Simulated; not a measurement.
Reactions of `[SiH3][SiH2][GeH2][GeH2][GeH2][SiH3]`.

Calculated with an electronic-structure code (gas phase, PBE0-D4/def2-TZVP geometries, no zero-point term in ΔE). CBS: MP2 limit from def2 TZ/QZ plus the TZ coupled-cluster correction, frozen cores. This one scheme is used for every species, atoms too. Functionals use def2-TZVPP. Open shells (•) are unrestricted, without spin–orbit coupling. Spin–orbit coupling would lower the free atoms: a little for Si; clearly for Ge. Bonds to Ge, Se are less sure, by a few kJ/mol each and by 10 to 20 or more in all where they break to atoms, as the def2 sets lack core-valence functions. Scalar relativity is left out up to krypton. One conformer a species, not always the lowest.

```tsv
reaction	ωB97M-V (eV)	MP2/CBS(def2) (eV)	CCSD(T)/CBS(def2) (eV)
`[SiH3][SiH2][GeH2][GeH2][GeH2][SiH3]` + `CSS` → `CSS[SiH2][SiH3]` + `[SiH3][GeH2][GeH2][GeH3]`	-0.29	-0.32	-0.26
`[SiH3][SiH2][GeH2][GeH2][GeH2][SiH3]` + `[SiH3][SiH2][SiH2][SiH2][GeH3]` → `[SiH3][GeH2][GeH2][SiH2][GeH3]` + `[SiH3][SiH2][SiH2][GeH2][SiH2][SiH3]`	-0.01	-0.01	0.00
`[SiH3][SiH2][GeH2][GeH2][GeH2][SiH3]` + `F[SiH2][GeH3]` → `[F][GeH2][SiH2][SiH3]` + `[SiH3][GeH2][GeH2][SiH2][GeH3]`	0.88	0.98	0.93
`[SiH3][SiH2][GeH2][GeH2][GeH2][SiH3]` + `[SiH3][SiH3]` → `[SiH3][SiH2][GeH2][GeH2][SiH2][SiH3]` + `[SiH3][GeH3]`	0.15	0.19	0.16
`[SiH3][SiH2][GeH2][GeH2][GeH2][SiH3]` + `[SiH3]O[SiH2][SiH3]` → `[SiH3][O][GeH2][SiH3]` + `[SiH3][SiH2][GeH2][GeH2][SiH2][SiH3]`	0.82	0.86	0.82
`[SiH3][SiH2][GeH2][GeH2][GeH2][SiH3]` → 3 Ge• + 14 H• + 3 Si•	57.06	56.76	57.77
`[SiH3][SiH2][GeH2][GeH2][GeH2][SiH3]` + `[CH2]1[NH][AlH]1` → `[SiH3][SiH2][N]1[CH2][AlH]1` + `[SiH3][GeH2][GeH2][GeH3]`	-0.36	-0.35	-0.33
`[SiH3][SiH2][GeH2][GeH2][GeH2][SiH3]` + `O[SiH2][SiH2][GeH3]` → `[OH][GeH2][SiH2][SiH3]` + `[SiH3][GeH2][GeH2][SiH2][SiH2][GeH3]`	0.80	0.85	0.80
`[SiH3][SiH2][GeH2][GeH2][GeH2][SiH3]` + `B[SeH]` → `B[Se][SiH2][SiH3]` + `[SiH3][GeH2][GeH2][GeH3]`	-0.26	-0.30	-0.25
`[SiH3][SiH2][GeH2][GeH2][GeH2][SiH3]` + H₂ → `[SiH3][GeH2][GeH2][GeH3]` + `[SiH3][SiH3]`	0.10	0.25	0.17
```

Largest T1 diagnostic: 0.015, for `[CH2]1[NH][AlH]1`.

Wall-clock times of runs on species here (2 to 20 atoms): PBE0-D4/def2-TZVPP single point (22 runs), 0.05 to 8 s each on 2 to 6 threads, plus one NVIDIA H100 GPU for 7 of the runs; PBE0-D4/def2-TZVP vibrational analysis (11 runs), 0.15 s to 3.4 min each on 2 to 4 threads, plus one NVIDIA H100 GPU for one of the runs. They ran on various AMD EPYC, Arm Neoverse and Intel Xeon processors (where recorded). Some hosts and some GPUs were shared with other jobs. The program was a development build.
